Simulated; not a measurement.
Reaction (substitution at a C–S bond): `CCSc1ccccc1` + NH₃ → `CCN` + `Sc1ccccc1`

Program: an electronic-structure code. Geometries: PBE0-D4/def2-TZVP. ΔE: electronic, gas phase. CCSD(T)/CBS adds triple-zeta CCSD(T) − MP2 to the extrapolated MP2 energy (def2 sets, frozen cores). This one scheme is used for every species. One conformer a species, not always the lowest.

```tsv
species	HF/def2-QZVPP energy (Eh)
`CCSc1ccccc1`	-706.44319
NH₃	-56.22439
`CCN`	-134.31562
`Sc1ccccc1`	-628.34615
```

Question: Work out ΔE.

Answer: ΔE = (-134.31562) + (-628.34615) − (-706.44319) − (-56.22439) = 0.00581 Eh = +15.3 kJ/mol. CCSD(T)/CBS gives +38.5 kJ/mol.

Largest T1 diagnostic among the species: 0.011.

Leaving LDA and LC-ωPBE aside and taking each functional with its dispersion term where it has one, the values, not all of them listed here, spread over 9.0 kJ/mol, from CAM-B3LYP-D4 to revPBE-D4. LDA lies +4.7 kJ/mol from PBE without D4. At CCSD(T), def2-SVP lies −20.2 kJ/mol from the extrapolated value and def2-TZVPP −3.4 kJ/mol.

Wall times of runs on species here: PBE0-D4/def2-TZVP vibrational analysis (3 runs), 7.5 s to 2.8 min each. They ran on 2 threads of AMD EPYC 7R13 (where recorded), plus one NVIDIA H100 GPU for one of the runs. Some shared hosts and GPUs; development build.
